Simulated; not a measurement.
Computed order of ionisation of dubnium. At each step one electron was removed from each of the four highest sub-shells of the ion before, moves of one valence electron (up to charge 6) and the configuration listed by NIST were tried, and the lowest configuration was kept. Level of theory: Dirac Kohn-Sham, relativistic LDA (MacDonald-Vosko exchange, VWN5 correlation), spin-unpolarised, spherical densities, finite nucleus; Fermi nuclear charge, rms radius of each element as measured or else 0.836 A^(1/3) + 0.57 fm (a radial shooting solver on a logarithmic mesh with Libxc functionals). Sub-shells are occupied by j as written (lower j first in brackets).

species                  lowest configuration found                                     NIST configuration  margin to the next tried (eV)  IE (eV)  NIST IE (eV)    kind
Db                 [Rn] 5f14 6d(3/2: 3, 5/2: 0) 7s2                                                   same                          1.805    7.352           6.8  theory
Db+                [Rn] 5f14 6d(3/2: 2, 5/2: 0) 7s2                                                   same                          2.074   16.181            14  theory
Db2+               [Rn] 5f14 6d(3/2: 1, 5/2: 0) 7s2  [Rn] 5f14 6d(3/2: 2, 5/2: 0) 7s1 lies 0.842 eV higher                          0.842   25.420            23  theory
Db3+                   [Rn] 5f14 6d(3/2: 2, 5/2: 0)                                                   same                          0.160   33.836            33  theory
Db4+                   [Rn] 5f14 6d(3/2: 1, 5/2: 0)                                                   same                          1.856   45.237            43  theory
Db5+                                      [Rn] 5f14                                                   same                         25.813   85.282            86  theory
Db6+                        [Rn] 5f(5/2: 6, 7/2: 7)                                                   same                          3.529   106.17            99  theory
Db7+                        [Rn] 5f(5/2: 6, 7/2: 6)                                                   same                          2.241   126.19           126  theory
Db8+     [Hg] 5f(5/2: 6, 7/2: 6) 6p(1/2: 2, 3/2: 3)           [Rn] 5f(5/2: 6, 7/2: 5) lies 1.865 eV higher                          1.865   142.66           145  theory
Db9+     [Hg] 5f(5/2: 6, 7/2: 6) 6p(1/2: 2, 3/2: 2)                                 differs (not computed)                          3.804   159.48           172  theory
Db10+    [Hg] 5f(5/2: 6, 7/2: 6) 6p(1/2: 2, 3/2: 1)                                 differs (not computed)                          5.866   176.62           196  theory
Db11+    [Hg] 5f(5/2: 6, 7/2: 6) 6p(1/2: 2, 3/2: 0)                                 differs (not computed)                          8.062   204.43           221  theory
Db12+    [Hg] 5f(5/2: 6, 7/2: 5) 6p(1/2: 2, 3/2: 0)                                 differs (not computed)                          4.020   229.50           254  theory
Db13+    [Hg] 5f(5/2: 6, 7/2: 4) 6p(1/2: 2, 3/2: 0)                                 differs (not computed)                          4.171   255.32           274  theory

Reference values: NIST Atomic Spectra Database (exp. = measured, semi-emp. = semi-empirical, theory = theoretical value adopted there). Spin polarisation and multiplet splitting are left out, so open shells lie too high by an amount that depends on their filling.

Beside tabulated values, note that spin-unpolarised runs miss the spin-polarisation part of the exchange energy of open shells.

Run times: 15 timed runs behind this needed 0.24 to 5.6 s of wall time each (median 0.25 s), on one thread (processor not recorded).
